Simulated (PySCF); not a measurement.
Constitutional and geometric isomers with formula C2H6BN. Isolated molecules, 0 K electronic values unless said otherwise. One relaxed conformer stands for each flexible species; it need not be the lowest. Strings in code marks are SMILES.

The S1 excitation (TDA) from two functionals at the same geometries (B3LYP-D3(BJ)/def2-TZVP), both in PySCF: PBE-D3(BJ)/def2-TZVP and B3LYP-D3(BJ)/def2-TZVP. B3LYP has the VWN-RPA correlation part, as in Gaussian. Excitations are Tamm–Dancoff values on a coarser integration grid. The basis has no diffuse functions, so Rydberg states are missing or too high.

```
species         PBE-D3(BJ)/def2-TZVP (eV)  B3LYP-D3(BJ)/def2-TZVP (eV)
--------------  -------------------------  ---------------------------
`C=BCN`                              3.63                         3.64
`N(/C=B/[H])C`                       1.75                         1.92
`N1CCB1`                             6.43                         6.76
`B/C=N/C`                            3.01                         3.83
`[H]/B=C(\C)N`                       1.84                         1.96
`[H]/N=C(\B)C`                       3.85                         4.20
`C(=C/B)/N`                          4.89                         4.95
`B=NCC`                              6.34                         6.46
`BCN=C`                              3.45                         4.46
`B(N=C)C`                            4.64                         4.66
```

Over these rows, drawn at random from the members with no instability flagged (it was tested for open shells, ions and some series alone), PBE minus B3LYP-D3(BJ): mean -0.30 eV, from -1.01 eV to -0.02 eV.
